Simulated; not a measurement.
A set of 12 reactions (group exchange), with CCSD(T)/CBS values in kJ/mol:

```csv
reaction,ΔE
`[NH2][AlH][Cl]` + `CC(=O)O[SiH3]` → `[NH2][AlH][C](=O)O[SiH3]` + `CCl`,224.9
`[SiH3][SiH2][BH][GeH3]` + CH₄ → `C[BH][GeH3]` + `[SiH3][SiH3]`,-2.5
`CBCOC` + `C=CF` → `C=C(F)BC` + `COC`,-19.9
`[NH2][ZnH]` + `O[SiH2][SiH2]S` → `O[SiH2][SiH2][ZnH]` + `NS`,156.9
`[CH3][Ga]([Cl])[Cl]` + `CC1=C(F)C1` → `CC1=C(F)C1C` + `[Cl][GaH][Cl]`,39.2
`CB(F)[SeH]` + `C1=NC1` → `[SeH]C1=NC1` + `CBF`,91.4
`O=[CH][SnH3]` + `CNC=N` → `C[NH][SnH2][CH]=O` + `C=N`,13.4
`CCO[SiH](C)F` + `CBF` → `CCB(C)F` + `C[SiH](O)F`,-87.0
`CB(O)SCO` + SiH₄ → `CB(O)[SiH3]` + `OCS`,104.3
`BC(=C)S[SiH2]F` + `NCSS` → `BSCN` + `C=C(S)S[SiH2]F`,-50.2
`N=C=C(F)[SeH]` + `CC1=NCO1` → `[SeH]C1=NCO1` + `CC(F)=C=N`,11.4
`CCC(O)Cl` + `NCN[SiH3]` → `CC(N)N[SiH3]` + `CC(O)Cl`,-12.1
```

Computed with an electronic-structure code on PBE0-D4/def2-TZVP structures; ΔE is electronic, products minus reactants. CBS: MP2 limit from def2 TZ/QZ plus the TZ coupled-cluster correction, frozen cores. This one scheme is used for every species. Functionals use def2-TZVPP. B3LYP here is the variant with VWN-RPA as its local correlation; programs differ in this. def2 core potentials past Kr. For Ga, Ge, Se, Sn outer-core shells are correlated without core-valence functions, which leaves a few kJ/mol of doubt a bond. Scalar relativity is left out up to krypton. Each species was taken in one conformer, which may not be the lowest.

Task: Give the mean, mean absolute and largest difference (level minus CCSD(T)/CBS, kJ/mol) for: PBE-D4, r2SCAN-D4, PBE0-D4, ωB97M-V, PBE, r2SCAN, B3LYP, HF/def2-TZVPP, SCS-MP2/def2-TZVPP, CCSD/def2-TZVPP, CCSD(T)/def2-TZVPP, HF/CBS(def2), MP2/CBS(def2), CCSD/CBS(def2). (Estimate.)

Result: Computed: 
```csv
level,mean,mean absolute,largest
PBE-D4,-0.6,7.9,27.3
r2SCAN-D4,2.4,4.9,26.8
PBE0-D4,0.7,5.5,26.7
ωB97M-V,0.2,3.8,15.4
PBE,-1.1,8.2,29.6
r2SCAN,2.2,4.8,27.6
B3LYP,-0.8,7.4,21.2
HF/def2-TZVPP,1.7,9.1,21.4
SCS-MP2/def2-TZVPP,-0.5,3.6,-8.2
CCSD/def2-TZVPP,-0.4,2.4,4.7
CCSD(T)/def2-TZVPP,-0.6,1.8,4.5
HF/CBS(def2),1.7,9.4,21.3
MP2/CBS(def2),1.6,4.2,15.7
CCSD/CBS(def2),0.2,1.5,4.5
```

The largest T1 diagnostic in the set is 0.016, for `[NH2][ZnH]` (customary mark 0.02).

CCSD(T)/CBS is a level of theory with its own doubt, and the functionals carry their triple-zeta basis error, so these figures describe this set and don't rank the functionals.

Wall times of runs on species here (4 to 15 atoms): PBE-D4/def2-TZVPP single point (47 runs), 0.3 to 7.5 s each on 2 to 4 threads, plus one NVIDIA H100 GPU for 2 of the runs; r2SCAN-D4/def2-TZVPP single point (47 runs), 0.6 to 9.5 s each on 2 to 4 threads, plus one NVIDIA H100 GPU for 2 of the runs; PBE0-D4/def2-TZVP relaxation (47 runs), 0.85 s to 4.6 min each on 2 to 4 threads, plus one NVIDIA H100 GPU for 2 of the runs; CCSD(T)/def2-TZVPP single point (45 runs), 0.55 s to 18 min each on 2 to 4 threads, plus one NVIDIA H100 GPU for 2 of the runs. They ran on various AMD EPYC, Arm Neoverse and Intel Xeon processors (where recorded). Some hosts and some GPUs were shared, and the program was a development build.
